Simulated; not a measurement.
Reactions of `B[SiH2][SiH2][SiH3]`.

Program: an electronic-structure code. Geometries: PBE0-D4/def2-TZVP. ΔE: electronic, gas phase. CCSD(T)/CBS adds triple-zeta CCSD(T) − MP2 to the extrapolated MP2 energy (def2 sets, frozen cores). This one scheme is used for every species. DFT in def2-TZVPP. B3LYP here is the variant with VWN-RPA as its local correlation; programs differ in this. For As, Ge outer-core shells are correlated without core-valence functions, which leaves a few kJ/mol of doubt a bond. Scalar relativity is left out up to krypton. Each species was taken in one conformer, which may not be the lowest. Close contacts that the SMILES don't draw, and that count in the energies: H···B 1.36 Å in `B[As](C)[SiH3]`; Cl···B 2.28 Å in `B[SiH2][SiH2]Cl`.

```tsv
reaction	HF/CBS(def2) (kJ/mol)	B3LYP-D4 (kJ/mol)
`B[SiH2][SiH2][SiH3]` + `[SiH3][SiH2][GeH3]` → `[SiH3][SiH2][SiH2][GeH2][SiH2][SiH3]` + BH₃	-25	-43
`B[SiH2][SiH2][SiH3]` + `[OH][Zn][O][SiH3]` → `[SiH3][O][Zn][O][SiH3]` + `B[SiH2][SiH3]`	-138	-96
`B[SiH2][SiH2][SiH3]` + `C[AsH][SiH3]` → `B[As](C)[SiH3]` + `[SiH3][SiH2][SiH3]`	8	-45
`B[SiH2][SiH2][SiH3]` + `[SiH3][SiH2][SiH2][GeH3]` → `[SiH3][SiH2][SiH2][SiH2][GeH3]` + `B[SiH2][SiH3]`	2	-3
`B[SiH2][SiH2][SiH3]` + GeH₄ → `[SiH3][SiH2][SiH2][GeH3]` + BH₃	-31	-31
`B[SiH2][SiH2][SiH3]` + `COC(N)O` → `B[SiH2]C(N)O` + `CO[SiH2][SiH3]`	-50	-37
`B[SiH2][SiH2][SiH3]` + `NC1CC1` → `N[SiH2][SiH2][SiH3]` + `BC1CC1`	-152	-143
`B[SiH2][SiH2][SiH3]` + `F[SiH3]` → `[SiH3][SiH2][SiH3]` + `B[SiH2]F`	2	10
`B[SiH2][SiH2][SiH3]` + `C=C[Si](N)(O)Cl` → `B[SiH2][SiH2]Cl` + `C=C[Si](N)(O)[SiH3]`	79	47
`B[SiH2][SiH2][SiH3]` + `BNCC=C` → `BN(B)CC=C` + `[SiH3][SiH2][SiH3]`	-121	-113
```

(1) Give the CCSD(T)/CBS values in the same order. (Estimate.)

Largest T1 diagnostic: 0.016, for `[OH][Zn][O][SiH3]`.

Results:

(1) The calculation gave: -44, -97, -58, -2, -33, -36, -145, 12, 47, -113 kJ/mol.

Wall times of runs on species here (4 to 20 atoms): PBE0-D4/def2-TZVPP single point (26 runs), 0.45 to 5.5 s each on 2 to 8 threads, plus one NVIDIA H100 GPU for 5 of the runs; PBE0-D4/def2-TZVP vibrational analysis (18 runs), 3.5 s to 3.9 min each on 2 to 8 threads, plus one NVIDIA H100 GPU for one of the runs. They ran on various AMD EPYC, Arm Neoverse and Intel Xeon processors (where recorded). Some hosts and some GPUs were shared, and the program was a development build.
